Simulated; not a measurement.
Lr5+, 98 electrons, occupied as [Rn] 5f(5/2: 6, 7/2: 5) 6d(3/2: 1, 5/2: 0) (not the ground configuration). All-electron calculation, Dirac Kohn-Sham, relativistic LDA (MacDonald-Vosko exchange, VWN5 correlation), spin-unpolarised, spherical densities, finite nucleus; Fermi nuclear charge, rms radius 5.95 fm (estimated from 0.836 A^(1/3) + 0.57 fm). Program: a radial shooting solver on a logarithmic mesh with Libxc functionals.

Normalised radial functions P(r) = r R(r) (large component), r in bohr:

r	6s1/2	5f5/2	5f7/2
0.001871	0.1400	0.0000	0.0000
0.002536	0.1548	0.0000	0.0000
0.003409	0.1636	0.0000	0.0000
0.004583	0.1622	0.0000	0.0000
0.006212	0.1434	0.0001	0.0000
0.008351	0.1012	0.0002	0.0001
0.01132	0.0285	0.0006	0.0004
0.01522	-0.0677	0.0016	0.0012
0.02046	-0.1697	0.0042	0.0034
0.02773	-0.2361	0.0113	0.0095
0.03728	-0.2042	0.0281	0.0246
0.05052	-0.0339	0.0672	0.0603
0.06793	0.2079	0.1440	0.1322
0.09132	0.3338	0.2755	0.2581
0.1238	0.1321	0.4590	0.4381
0.1664	-0.2917	0.6116	0.5951
0.2255	-0.4345	0.5873	0.5874
0.3032	0.0496	0.2515	0.2754
0.4077	0.6144	-0.3483	-0.3068
0.5525	0.3641	-0.9382	-0.8998
0.7428	-0.5571	-1.1584	-1.1427
1.007	-1.1375	-0.9718	-0.9816
1.353	-0.9252	-0.6059	-0.6276
1.82	-0.4222	-0.2809	-0.3001
2.466	-0.1014	-0.0875	-0.0972
3.316	-0.0120	-0.0170	-0.0198
4.494	-0.0005	-0.0015	-0.0019
6.042	0.0000	-0.0001	-0.0001

6s1/2: eigenvalue -134.07 eV, 5 radial nodes at r = 0.0124, 0.0528, 0.136, 0.297, 0.626 bohr, <r> = 1.14 bohr, 90 % of the charge inside 1.61 bohr. 5f5/2: eigenvalue -81.014 eV, 1 radial node at r = 0.347 bohr, <r> = 0.900 bohr, 90 % of the charge inside 1.38 bohr. 5f7/2: eigenvalue -77.974 eV, 1 radial node at r = 0.353 bohr, <r> = 0.921 bohr, 90 % of the charge inside 1.42 bohr.

Timing: the run behind this needed 0.32 s on one thread (processor not recorded).
